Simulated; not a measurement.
Born–Oppenheimer molecular dynamics of CO + H3Sb (6 atoms, charge 0, multiplicity 1). It goes on from the last frame of an earlier run, with new velocities.

Theory: RHF/def2-SVP.

```yaml
ensemble: NVT, Langevin thermostat
time_step: 0.5 fs
steps_asked: 150
set_temperature: 300 K
friction: 0.05 /fs
seed: 48068
```

Frames 2.5 fs apart, positions in Å.

Velocities at 30.0 fs (Å/ps):

```
C -1.87 3.08 -1.23
O -3.56 5.90 -0.56
Sb -0.84 1.12 1.13
H 17.53 -6.56 -2.20
H -3.44 13.00 -1.00
H 18.24 16.39 19.95
```

```xyz
6
Properties=species:S:1:pos:R:3 time_fs=30.0 energy_less_start_eV=0.003 T=192
C 0.950 0.636 -3.130
O 0.169 0.132 -3.745
Sb -0.788 -0.467 1.377
H -0.619 -0.334 -0.277
H 0.619 -1.372 1.671
H -0.034 1.089 1.708
6
Properties=species:S:1:pos:R:3 time_fs=32.5 energy_less_start_eV=0.042 T=160
C 0.945 0.643 -3.133
O 0.166 0.148 -3.748
Sb -0.789 -0.464 1.381
H -0.588 -0.353 -0.285
H 0.589 -1.355 1.678
H 0.009 1.108 1.750
6
Properties=species:S:1:pos:R:3 time_fs=35.0 energy_less_start_eV=0.043 T=295
C 0.936 0.656 -3.132
O 0.166 0.164 -3.755
Sb -0.788 -0.460 1.386
H -0.559 -0.358 -0.320
H 0.562 -1.379 1.665
H 0.035 1.086 1.780
6
Properties=species:S:1:pos:R:3 time_fs=37.5 energy_less_start_eV=-0.002 T=320
C 0.927 0.663 -3.127
O 0.165 0.174 -3.765
Sb -0.788 -0.455 1.393
H -0.529 -0.359 -0.337
H 0.577 -1.453 1.667
H 0.047 1.030 1.786
6
Properties=species:S:1:pos:R:3 time_fs=40.0 energy_less_start_eV=0.045 T=275
C 0.917 0.667 -3.119
O 0.165 0.182 -3.767
Sb -0.788 -0.450 1.400
H -0.504 -0.372 -0.333
H 0.614 -1.534 1.655
H 0.067 0.940 1.763
6
Properties=species:S:1:pos:R:3 time_fs=42.5 energy_less_start_eV=0.041 T=258
C 0.913 0.669 -3.108
O 0.172 0.180 -3.768
Sb -0.788 -0.446 1.407
H -0.485 -0.394 -0.293
H 0.605 -1.548 1.625
H 0.131 0.885 1.734
6
Properties=species:S:1:pos:R:3 time_fs=45.0 energy_less_start_eV=-0.019 T=258
C 0.913 0.672 -3.094
O 0.175 0.176 -3.769
Sb -0.788 -0.444 1.413
H -0.469 -0.403 -0.260
H 0.538 -1.520 1.608
H 0.203 0.879 1.727
6
Properties=species:S:1:pos:R:3 time_fs=47.5 energy_less_start_eV=0.032 T=220
C 0.909 0.674 -3.079
O 0.176 0.176 -3.771
Sb -0.787 -0.444 1.418
H -0.480 -0.398 -0.234
H 0.463 -1.501 1.604
H 0.282 0.891 1.732
6
Properties=species:S:1:pos:R:3 time_fs=50.0 energy_less_start_eV=0.055 T=214
C 0.901 0.668 -3.067
O 0.181 0.181 -3.767
Sb -0.789 -0.446 1.423
H -0.498 -0.404 -0.233
H 0.408 -1.535 1.600
H 0.337 0.882 1.733
6
Properties=species:S:1:pos:R:3 time_fs=52.5 energy_less_start_eV=0.022 T=225
C 0.892 0.658 -3.067
O 0.184 0.194 -3.760
Sb -0.792 -0.448 1.428
H -0.497 -0.423 -0.219
H 0.375 -1.613 1.625
H 0.369 0.843 1.729
6
Properties=species:S:1:pos:R:3 time_fs=55.0 energy_less_start_eV=-0.013 T=310
C 0.889 0.657 -3.055
O 0.183 0.202 -3.758
Sb -0.797 -0.450 1.431
H -0.488 -0.434 -0.208
H 0.365 -1.708 1.651
H 0.359 0.788 1.722
6
Properties=species:S:1:pos:R:3 time_fs=57.5 energy_less_start_eV=-0.018 T=277
C 0.899 0.662 -3.042
O 0.186 0.205 -3.759
Sb -0.802 -0.456 1.435
H -0.468 -0.447 -0.210
H 0.309 -1.777 1.690
H 0.356 0.738 1.711
```

Of the whole run (75 fs, mean temperature of the second half 240 K): The mean temperature of the second half is 20 % below the set value. A run of 0.075 ps of so small a system gives no equilibrium averages.

The run took 2.6 min on 1 thread of Intel(R) Xeon(R) Platinum 8488C (Sapphire Rapids) (shared host), peak memory 0.12 GiB.
